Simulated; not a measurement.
Trial structure: H7NSi3 (intended: SMILES N1[SiH2][SiH2][SiH2]1), positions of N1 and Si3 exchanged.

```xyz
11

N      1.3493     0.0538    -0.4760
Si    -0.3214     1.3445     0.1893
Si    -1.4668    -0.0353     0.3469
Si    -0.3432    -1.3409    -0.1758
H     -1.6290    -0.1730     1.3694
H     -0.0588     1.9679     1.4950
H     -0.7572     2.2691    -0.8674
H      1.7035     0.2433    -1.8904
H      2.4082    -0.0920     0.5335
H     -0.7913    -1.9428    -1.4401
H     -0.0932    -2.2944     0.9155
```
Charge 0, spin multiplicity 1.

Question: Does this structure survive relaxation with PBE0/def2-TZVP, restricted, and what comes out?

Answer: After 21 energy evaluations the energy has fallen by 15.00 eV and it rearranges. Against the start: Newly counted as bonds: N1–Si2 (2.21 → 1.90 Å), N1–Si4 (2.21 → 1.90 Å), N1–H8 (1.47 → 1.02 Å), N1–H9 (1.47 → 1.02 Å). The end point (Cs): minimum.

Final geometry:
```xyz
11

N      0.9807     0.0084    -0.1162
Si    -0.3636     1.3483     0.0197
Si    -2.0734    -0.0857     0.7462
Si    -0.3837    -1.2990    -0.3403
H     -1.0870    -0.2535     1.9250
H      0.2535     2.4239     0.8521
H     -0.3276     1.8567    -1.3843
H      1.6998     0.0998    -0.8294
H      1.4382    -0.1173     0.7828
H     -0.3524    -1.4145    -1.8292
H      0.2155    -2.5669     0.1735
```

Another start of this set ends 1.11 eV lower at this level (the intended structure, SMILES N1[SiH2][SiH2][SiH2]1; C2v). Bonds are judged by distance (1.2 times the sum of covalent radii, 1.32 for bridging hydrogen, 1.5 where pieces are held stiffly; atoms across a flat four-ring of two O, N, S or halogen bridges, and doubly bridged s-block atoms, are not joined).
